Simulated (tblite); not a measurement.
Write Cartesian coordinates for `C#CC(=O)[CH]CCS` [radical] as optimised with GFN2-xTB. (Doublet state.)

```xyz
15
C6H7OS angstrom
C      2.6314   -0.3251    0.8563
C      1.9470   -0.3781   -0.1291
C      1.1733   -0.5336   -1.3408
O      1.5649   -1.2652   -2.2542
C     -0.0590    0.1771   -1.3877
C     -0.5941    1.0047   -0.2959
C     -1.7629    0.3079    0.4379
S     -1.1972   -1.0400    1.5171
H      3.2183   -0.2559    1.7251
H     -0.6725    0.0243   -2.2652
H      0.1850    1.2439    0.4305
H     -1.0027    1.9325   -0.7093
H     -2.2591    1.0107    1.1057
H     -2.4850   -0.0903   -0.2736
H     -0.6917   -1.8047    0.5500
```

Orientation and origin are arbitrary. Atoms count from 1 in this order. C3 (carbon bonded to 2 C and O) is planar (angles 123.1°, 120.9° and 115.9°, sum 360.0°, 0.01 Å off the plane of its three neighbours). The 5 C–C bonds span 1.201 Å (C1≡C2, drawn triple) to 1.546 Å (C6–C7, drawn single), a spread of 0.345 Å. Of the pairs four or more bonds apart, C2···H11 is among the closest relative to their van der Waals radii: 2.46 Å, 85 % of the sum of Bondi's values. C5 (carbon bonded to 2 C and H) is planar (angles 124.9°, 118.4° and 116.6°, sum 359.8°, 0.03 Å off the plane of its three neighbours).

Bonds between heavy atoms (Å): C1≡C2 1.201, C2–C3 1.446, C3=O4 1.234, C3–C5 1.423, C5–C6 1.471, C6–C7 1.546, C7–S8 1.817.

Structure optimised with GFN2-xTB, isolated species. This method treats the open shell by occupation alone, without spin polarisation.

Point group: C1 (no symmetry element, even within 0.4 Å). Its GFN2-xTB frequencies are all real (lowest 34 cm⁻¹). Torsions: C2–C3–C5–C6 -2°, C3–C5–C6–C7 -105°, C5–C6–C7–S8 74°, C6–C7–S8–H -63°.

Time: 1.2 s. Hardware: an Arm Neoverse V1 with one thread, shared host. These figures are those of the optimisation.

One conformer stands for the species.

These are computed values.
